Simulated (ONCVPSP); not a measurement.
Logarithmic derivatives: Ce (Z = 58), ONCV

* Element: Ce (Z = 58)
* Generator: ONCVPSP 4.0.1
* Type: optimised norm-conserving Vanderbilt (ONCV)
* Functional: LDA (Perdew-Zunger)
* Relativity: scalar-relativistic
* Frozen core: [Kr] 4d10
* Valence charge: 12
* Reference configuration: 4f1 5s2 5p6 5d1 (charge +2)
* Partial waves: 5s: rc 2.00 bohr, ncon 4, nbas 7, qcut 4.6 1/bohr, 1 projector; 5p: rc 2.70 bohr, ncon 4, nbas 7, qcut 4.8 1/bohr, 1 projector; 5d: rc 2.80 bohr, ncon 5, nbas 10, qcut 5.9 1/bohr, 1 projector; 4f: rc 0.90 bohr, ncon 3, nbas 8, qcut 14 1/bohr, local
* Local potential: the f channel
* Core correction: polynomial model core, fcfact 0.5

The phase is arctan(r·R′/R) of the radial function R(r), unwrapped; energies in Ha, scanned from -3 to 5 Ha. A pole is an energy at which the radial function vanishes at the test radius. The pseudo phase is shifted by a multiple of π to meet the all-electron one at the reference energy, and phase errors are pseudo minus all-electron; the curves can meet again beyond the range given. Levels narrower than the energy grid can be missing from the lists of poles.

```tsv
channel	radius (bohr)	reference energy (Ha)	poles, all-electron	poles, pseudo	unbroken range about the reference energy with phases within 0.05 rad	phase error 1 Ha above the reference energy (rad)
s	2.03	-1.97	-1.26	-2.72, -1.24	-2.4 to 0.6	+0.008
p	2.74	-1.33	-1.13, 2.26	-1.14, 1.20, 4.10	below -0.4	-0.081
d	2.84	-0.55	-0.07, 3.09	-0.07, 2.79	below 0.7	-0.013
f	0.91	-0.68	3.43	4.25	-2.9 to 4.0	+0.006
```

Note: ghosts flagged at negative energy: s at -695.7 eV, s at -73.7 eV, p at -341.5 eV, d at -164.3 eV; no localised positive-energy state flagged. A true bound ghost makes a file unfit for plane-wave use.

Phases in the d channel:

| E (Ha) | all-electron | pseudo |
| --- | --- | --- |
| -2.98 | 1.375 | 1.375 |
| -2.76 | 1.363 | 1.363 |
| -2.54 | 1.348 | 1.347 |
| -2.32 | 1.329 | 1.329 |
| -2.10 | 1.305 | 1.305 |
| -1.88 | 1.273 | 1.273 |
| -1.66 | 1.228 | 1.227 |
| -1.44 | 1.156 | 1.155 |
| -1.22 | 1.024 | 1.023 |
| -1.00 | 0.709 | 0.706 |
| -0.78 | -0.222 | -0.224 |
| -0.56 | -1.103 | -1.103 |
| -0.34 | -1.406 | -1.406 |
| -0.12 | -1.547 | -1.549 |
| 0.10 | -1.643 | -1.647 |
| 0.32 | -1.732 | -1.740 |
| 0.54 | -1.842 | -1.862 |
| 0.76 | -2.031 | -2.089 |
| 0.98 | -2.494 | -2.726 |
| 1.20 | -3.548 | -3.837 |
| 1.42 | -4.172 | -4.289 |
| 1.64 | -4.396 | -4.459 |
| 1.86 | -4.504 | -4.548 |
| 2.08 | -4.569 | -4.604 |
| 2.30 | -4.614 | -4.645 |
| 2.52 | -4.647 | -4.678 |
| 2.74 | -4.675 | -4.707 |
| 2.96 | -4.699 | -4.734 |
| 3.18 | -4.721 | -4.762 |
| 3.40 | -4.743 | -4.794 |
| 3.62 | -4.766 | -4.834 |
| 3.84 | -4.792 | -4.893 |
| 4.06 | -4.824 | -4.996 |
| 4.28 | -4.867 | -5.243 |
| 4.50 | -4.932 | -6.169 |
| 4.72 | -5.051 | -7.248 |
| 4.94 | -5.346 | -7.538 |

Timing: the ONCVPSP run behind this took 2.5 s (wall time) on one thread (processor not recorded).
